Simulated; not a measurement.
Task: These are the eigenvalues of the occupied orbitals of an atom or ion with whole-number occupations (eV). Calculated with a radial shooting solver on a logarithmic mesh with Libxc functionals: Dirac Kohn-Sham, PBE, spin-unpolarised, spherical densities, finite nucleus; Fermi nuclear charge, rms radius of each element as measured or else 0.836 A^(1/3) + 0.57 fm.

| orbital | eigenvalue |
|---|---|
| 1s1/2 | -216200.0 |
| 2s1/2 | -44939.77 |
| 2p1/2 | -44031.83 |
| 2p3/2 | -30005.45 |
| 3s1/2 | -12176.64 |
| 3p1/2 | -11683.10 |
| 3p3/2 | -8264.831 |
| 3d3/2 | -7443.852 |
| 3d5/2 | -6896.107 |
| 4s1/2 | -3565.548 |
| 4p1/2 | -3312.175 |
| 4p3/2 | -2323.648 |
| 4d3/2 | -1920.007 |
| 4d5/2 | -1768.962 |
| 4f5/2 | -1241.278 |
| 4f7/2 | -1196.194 |
| 5s1/2 | -974.0002 |
| 5p1/2 | -856.2495 |
| 5p3/2 | -563.9859 |
| 5d3/2 | -390.0266 |
| 5d5/2 | -350.1249 |
| 6s1/2 | -202.3460 |
| 6p1/2 | -156.6741 |
| 5f5/2 | -141.8564 |
| 5f7/2 | -132.7117 |
| 6p3/2 | -88.3631 |
| 6d3/2 | -33.5003 |
| 6d5/2 | -27.2744 |
| 7s1/2 | -23.4993 |
| 7p1/2 | -12.1340 |
| 7p3/2 | -4.5514 |

Which element is it, and in what charge state? The configuration may be excited. Open shells, if any, fill j = l - 1/2 first.

Result: Z = 117, tennessine, charge 0: Ts in [Rn] 5f14 6d10 7s2 7p5. The list shows which subshells hold electrons but not how many an open one holds; the 1s level, -7945.2 hartree, gives Z - s = 126.1 by -(Z - s)^2/2, which with screening and relativity narrows Z to a few neighbours, and the depths of the outer levels then fix element, charge and occupations together.

Run time: the calculation behind this took 0.3 s (wall time) on one thread of Arm Neoverse N1. The host was shared, so the time is rough.
